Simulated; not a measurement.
Tm4+, configuration [Xe] 4f11. Calculated with a radial shooting solver on a logarithmic mesh with Libxc functionals: scalar-relativistic Kohn-Sham, PBE, spin-unpolarised, spherical densities, finite nucleus; Fermi nuclear charge, rms radius 5.2256 fm.

Unscreened Slater integrals over Kohn-Sham orbitals (cm^-1).

F0(4f,4f): 285750
F2(4f,4f): 136030
F4(4f,4f): 85377
F6(4f,4f): 61431
F0(4f,5p): 175130
F2(4f,5p): 58757
G2(4f,5p): 28574
G4(4f,5p): 22508
F0(4f,5s): 195800
G3(4f,5s): 34173
F0(4f,4d): 312610
F2(4f,4d): 150360
F4(4f,4d): 96074
G1(4f,4d): 175930
G3(4f,4d): 111030
G5(4f,4d): 78650
F0(5p,5p): 145070
F2(5p,5p): 78623
F0(5p,5s): 154570
G1(5p,5s): 103750
F0(5p,4d): 181340
F2(5p,4d): 50637
G1(5p,4d): 13876
G3(5p,4d): 13594
F0(5s,5s): 166890
F0(5s,4d): 204420
G2(5s,4d): 21190
F0(4d,4d): 348130
F2(4d,4d): 176890
F4(4d,4d): 118400

Derived for the open shells (J is the average intra-shell exchange parameter used in DFT+U). 4f: F4/F2 = 0.628, F6/F2 = 0.452, J = (286 F2 + 195 F4 + 250 F6)/6435 = 11020 cm^-1.

Time and hardware: the run behind this took 0.14 s (wall time) on one thread (processor not recorded).
